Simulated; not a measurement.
The numbers below are computed, except where a source is named.
Dynamic dipole polarisability and lines of the francium ion Fr+, [Rn]. Level of theory: scalar-relativistic Kohn-Sham, PBE, spin-unpolarised, spherical densities, finite nucleus; Fermi nuclear charge, rms radius of each element as measured or else 0.836 A^(1/3) + 0.57 fm (a radial shooting solver on a logarithmic mesh with Libxc functionals). Time-dependent linear response with the Hartree and adiabatic LDA kernel, continuum included through the Sternheimer equations, no spin-orbit coupling, so fine structure and intercombination lines are absent. Lines are the poles of the dipole polarisability below minus the highest occupied eigenvalue, found on a grid refined at the orbital gaps; the lowest seven at most are given, and weak or close lines can be missed. The first line takes the name of the lowest orbital gap if no other gap lies below it; otherwise a line is named after a gap within 0.6 % of it, if that gap stands alone.

photon energy (eV)  alpha (bohr^3)
0                            20.61
0.286                        20.62
1.430                        20.77
2.573                        21.16
3.717                        21.80
4.861                        22.75
6.005                        24.14
7.149                        26.15
8.292                        29.21
9.436                        34.46
10.580                       47.23
11.724                      -61.71
12.867                       40.74
14.011                       110.3
15.155                      -71.54

Lines (eV, oscillator strength): 11.564 (107.2 nm, 6p-7s), f = 0.498; 14.628 (84.76 nm, unassigned), f = 2.23; 15.554 (79.71 nm, 6p-8s), f = 0.151; 16.385 (75.67 nm, unassigned), f = 0.0715; 16.742 (74.05 nm, unassigned), f = 0.129. Higher lines, where found, are left out when the end of the mesh affects them. Those listed give 56 % of the static polarisability (sum of f/w^2). Orbital energy gaps for comparison: 6p-7s 11.480 eV; 6p-6d 13.356 eV; 6p-8s 15.528 eV; 6p-7d 16.115 eV; 6p-9s 16.428 eV. At laser wavelengths: 1550 nm 20.66, 1064 nm 20.72, 780 nm 20.81, 532 nm 21.06, 355 nm 21.65, 266 nm 22.56, 193 nm 24.79 bohr^3.

Run time: the run behind this took 8.6 s on one thread (processor not recorded).
